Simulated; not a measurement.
Harmonic frequencies (cm⁻¹) at PBE0-D4/def2-TZVP from the program: 164, 175, 262, 432, 516, 612, 626, 651, 676, 849, 860, 1972, 1983, 3894, 3895.

Each molecule was computed in one conformer, which needn't be the lowest.

Problem. Which molecule is it?
A. `[SH][Sn]([SH])([Cl])[Cl]`
B. `[SH][Sn]([SH])([SH])[SH]`
C. `[OH][SnH2][OH]`
D. `F[Si](F)(F)[SnH3]`

Solution. C.

Wall-clock times of runs on species here: PBE0-D4/def2-TZVP vibrational analysis (4 runs), 40 s to 2.4 min each. They ran on 2 to 4 threads of AMD EPYC 7R13 or Arm Neoverse V2, plus one NVIDIA H100 GPU for one of the runs. Shared hosts and GPUs; development build.
